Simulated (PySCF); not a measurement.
## Substituent effects on chemical shifts

Parent skeleton `[CH3:1][CH:2]([CH3:3])[NH:4][SiH2:5][NH:6][SiH3:7]`; one hydrogen on atom 7 is replaced by X. Hydrogens on one atom are averaged.

Computed data (PySCF): PBE0/pcSseg-1 with gauge-including orbitals, structure optimised with GFN2-xTB. Rapidly exchanging positions averaged, no solvent, single conformer, non-relativistic.

References, each an isolated molecule treated in the same way: TMS for $^{13}$C, $^{29}$Si, $^{1}$H; $^{15}$N against NH3.

Parent (X = H): C1/C3 29.8, C2 45.7, N4 61.4, Si5 -34.9, N6 4.5, Si7 -59.7, H(C1)/H(C3) 1.16, H(C2) 2.94, H(Si5) 5.15 ppm. Effects are Δδ = δ(X) − δ(H), positive for deshielding.

(1) Give Δδ (ppm) for X = CN, SH, ethynyl, NH2, PH2.

(2) Which position responds most, and to which substituents?

Results:

(1) 
```csv
X,SMILES,C1/C3,C2,N4,Si5,N6,Si7,H(C1)/H(C3),H(C2),H(Si5)
CN,CC(C)N[SiH2]N[SiH2]C#N,-0.8,-1.2,+1.0,-3.1,+15.9,-11.5,-0.01,+0.15,+0.02
SH,CC(C)N[SiH2]N[SiH2]S,-0.1,-0.3,-1.6,-6.7,+26.4,+30.2,+0.00,-0.07,-0.04
ethynyl,C#C[SiH2]N[SiH2]NC(C)C,-1.8,+2.6,-8.1,-7.2,+6.3,-0.6,+0.09,+0.37,+0.16
NH2,CC(C)N[SiH2]N[SiH2]N,+0.0,+0.1,-3.4,-5.9,+31.3,+20.2,-0.01,-0.03,+0.02
PH2,CC(C)N[SiH2]N[SiH2]P,-0.8,-1.6,+3.2,-6.6,+12.9,+20.6,-0.06,+0.26,-0.10
```

(2) Si7: from -11.5 ppm with CN to +30.2 ppm with SH.

Experimental scales use liquid or dissolved standards, which lie at an offset from isolated NH3 (liquid NH3: subtract about 20 ppm). Unscaled 15N shifts of sp2 nitrogen come out 20 to 40 ppm too high even then.

Time and hardware: 6 timed runs behind this (PBE0/pcSseg-1 NMR shielding; inputs of 21 to 23 atoms) needed 66 s to 2.1 min of wall time each (median 99 s), on one thread of Arm Neoverse N1. The hosts were shared, so the times are rough.
